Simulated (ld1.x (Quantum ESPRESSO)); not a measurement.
**Te: TM pseudisation with LDA (PZ), fully relativistic reference atom.**

- Element: tellurium (Te)
- Generator: ld1.x (Quantum ESPRESSO) 7.5
- Type: norm-conserving Troullier–Martins (Kleinman–Bylander form)
- Functional: LDA (PZ)
- Relativity: fully relativistic
- Frozen core: [Kr]
- Valence charge: 16
- Reference configuration: 4d10 5s2 5p4
- Partial waves: 5s (bound): rc 1.50 bohr; 5p (bound): rc 1.60 bohr; 4d (bound): rc 1.05 bohr
- Local potential: the d channel
- Core correction: a·sin(br)/r model core, default radius (core density twice the valence density)

Open shells are filled in proportion to 2j + 1 (rel_dist='average').

All-electron outer shells of the reference configuration (LDA (PZ), scalar-relativistic, ld1.x):

```
shell  level (eV)  outermost node (bohr)  outermost maximum (bohr)
   4s     -163.99                   0.38                      0.70
   4p     -114.19                   0.38                      0.74
   4d      -41.70                   0.36                      0.81
   5s      -15.36                   0.91                      1.77
   5p       -6.12                   1.00                      2.17
```

Calculated quality:

```
Cutoffs needed           : 120 Ry and 200 Ry (the cutoffs (Ry, on a coarse ladder) from which the occupation-weighted sum of valence levels, in a spherical-Bessel basis at the reference potential, stays within 10 and 1 mRy of its value at 400 Ry)
Ghost test               : ghost states, extra bound levels that the all-electron valence spectrum of the same l lacks: s at -198.0 eV, p1/2 at -63.5 eV, p3/2 at -63.2 eV; a true bound ghost makes a file unfit for plane-wave use (spherical-Bessel basis up to 400 Ry, 20 bohr box)
Largest excitation error : -288 meV (all-electron minus pseudo) for 4d9 5s2 5p5, out of 7 test configurations
```

Note: ghost states, extra bound levels that the all-electron valence spectrum of the same l lacks: s at -198.0 eV, p1/2 at -63.5 eV, p3/2 at -63.2 eV. A true bound ghost makes a file unfit for plane-wave use. The potential misses its own reference levels by up to 0.9 eV.

Generation and tests took about 2.5 s on one core of a shared server CPU.
